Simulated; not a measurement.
# Ligand exchange: SiH2(NH2)(SiH3) + InH(NH2)2 → Si2N2H8 + InH2(NH2)

Species: SiH2(NH2)(SiH3), singlet; InH(NH2)2, singlet; Si2N2H8 `N[SiH2][SiH2]N`, singlet; InH2(NH2), singlet. The partners trade H for NH2: Si–H and In–NH2 bonds give way to Si–NH2 and In–H.

Shapes, held fixed at every level: PBE0-D4/def2-TZVP. Flexible molecules stand in one conformer, not always the lowest. Programs: an electronic-structure code. Electronic energies: no zero-point or thermal term.

(1) Estimate ΔE of this reaction.

Answers

(1) The highest level, CCSD(T)/def2-TZVPP, gives ΔE = -28.1 kJ/mol; the levels span -36.0 to -28.1. The column of differences is taken from that level and isn't an error. No measured value is set beside it here. For atoms past krypton def2 sets carry core potentials with scalar relativity. Outer-core shells of In are correlated, in sets that cover them unevenly. Core time is wall time times threads, on shared x86 and Arm servers, and rough.

| level | kind | ΔE (kJ/mol) | less CCSD(T)/def2-TZVPP | core time (sum over the molecules) |
| --- | --- | --- | --- | --- |
| r2SCAN-D4/def2-TZVPP | meta-GGA | -33.1 | -5.0 | 51 s |
| B3LYP-D4/def2-TZVPP | global hybrid | -34.4 | -6.3 | 49 s |
| wB97M-V/def2-TZVPP | range-separated hybrid | -36.0 | -7.9 | 1.7 min |
| wB97X-V/def2-TZVPP | range-separated hybrid | -32.8 | -4.7 | 76 s |
| B2PLYP/def2-TZVPP | double hybrid | -29.0 | -0.9 | 55 s |
| CCSD/def2-SVP | coupled cluster or CI | -30.3 | -2.2 | – |
| CCSD(T)/def2-TZVPP | coupled cluster or CI | -28.1 | 0.0 | 9.9 min |

Timing: 31 timed runs behind this (inputs of 6 to 12 atoms) took 1.1 to 68 s of wall time each (median 4.4 s), on 2 to 4 threads of Intel Xeon 6975P-C (where recorded), plus one NVIDIA H100 GPU for one of the runs. Some hosts and some GPUs were shared with other jobs. The program was a development build.
